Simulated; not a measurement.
Consider the formal exchange of groups at a B–C bond: `B[CH](C)[GeH3]` + `C=CCI` → `BC(=C)CI` + `C[CH2][GeH3]`.

Computed with an electronic-structure code on PBE0-D4/def2-TZVP structures; ΔE is electronic, products minus reactants. CCSD(T)/CBS is the MP2 limit (def2-TZVPP, def2-QZVPP) plus CCSD(T) − MP2 in def2-TZVPP, frozen cores. Functionals use def2-TZVPP. B3LYP here is the variant with VWN-RPA as its local correlation; programs differ in this. def2 core potentials past Kr. For Ge, I outer-core shells are correlated without core-valence functions, which leaves a few kJ/mol of doubt a bond. Scalar relativity is left out up to krypton. One conformer a species, not always the lowest.

(1) Is it downhill or uphill in electronic energy at CCSD(T)/CBS, and by how much? (Best estimate.)

(2) What do these levels give: r2SCAN, B3LYP, HF/def2-TZVPP, HF/def2-QZVPP, MP2/def2-QZVPP, HF/CBS(def2)? (Estimate.)

Largest T1 diagnostic among the species: 0.011.

Answers

(1) The program gave: Nearly level: ΔE = -0.01 eV.

(2) The program gave: r2SCAN 0.03, B3LYP -0.03, HF/def2-TZVPP -0.17, HF/def2-QZVPP -0.17, MP2/def2-QZVPP -0.01, HF/CBS(def2) -0.17 eV.

In def2-TZVPP, CCSD(T) changes the Hartree–Fock value by +0.15 eV (the triples alone add +0.02 eV) and MP2 changes it by +0.15 eV.

Wall-clock times of runs on species here (9 to 13 atoms): PBE0-D4/def2-TZVPP single point (4 runs), 1.9 to 3.6 s each on 2 to 4 threads; CCSD(T)/def2-TZVPP single point (4 runs), 69 s to 4.3 min each on 2 to 4 threads, plus one NVIDIA H100 GPU for one of the runs. They ran on various AMD EPYC and Arm Neoverse processors. The hosts and some GPUs were shared with other jobs. The program was a development build.
